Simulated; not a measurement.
Values are calculated unless marked as measured or tabulated.
Es0.75+, 98.25 electrons, occupied as [Rn] 5f(up 5.5, down 5.5) 7s(up 1, down 0.25) (fractional occupations, a model configuration). Code: a radial shooting solver on a logarithmic mesh with Libxc functionals. Model: scalar-relativistic Kohn-Sham, BLYP, spin-polarised, spherical densities, finite nucleus; Fermi nuclear charge, rms radius 5.85 fm (estimated from 0.836 A^(1/3) + 0.57 fm).

Radial electron density D(r) = 4 pi r^2 rho(r):

| r (bohr) | D(r) (e/bohr) | spin D(r) |
|---|---|---|
| 0.002914 | 98.16 | 0.00137 |
| 0.004012 | 122.4 | 0.00151 |
| 0.005526 | 140.8 | 0.00140 |
| 0.007609 | 146.7 | 0.000897 |
| 0.01048 | 138.5 | 0.000157 |
| 0.01443 | 127.8 | -0.000188 |
| 0.01987 | 137.4 | 0.000723 |
| 0.02715 | 172.8 | 0.00248 |
| 0.03739 | 199.0 | 0.00253 |
| 0.05149 | 177.0 | 0.000113 |
| 0.07091 | 158.8 | 0.00157 |
| 0.09765 | 190.3 | 0.00463 |
| 0.1345 | 170.1 | -0.00232 |
| 0.1852 | 124.0 | 0.00180 |
| 0.255 | 144.5 | 0.00268 |
| 0.3484 | 101.9 | 0.00308 |
| 0.4798 | 52.67 | 0.0180 |
| 0.6608 | 48.00 | -0.0160 |
| 0.9099 | 30.29 | 0.0330 |
| 1.253 | 16.82 | 0.0140 |
| 1.726 | 8.060 | 0.0152 |
| 2.376 | 2.583 | 0.204 |
| 3.273 | 0.7961 | 0.283 |
| 4.471 | 0.2817 | 0.152 |
| 6.157 | 0.05412 | 0.0305 |
| 8.479 | 0.003520 | 0.00191 |

D(r) has 4 maxima, at r = 0.00731, 0.0380, 0.107, 0.259 bohr, and minima at 0.0153, 0.0670, 0.187 bohr, inside which lie 1.81, 10.73, 30.21 electrons.

Cost: the calculation behind this took 0.55 s on one thread (processor not recorded).
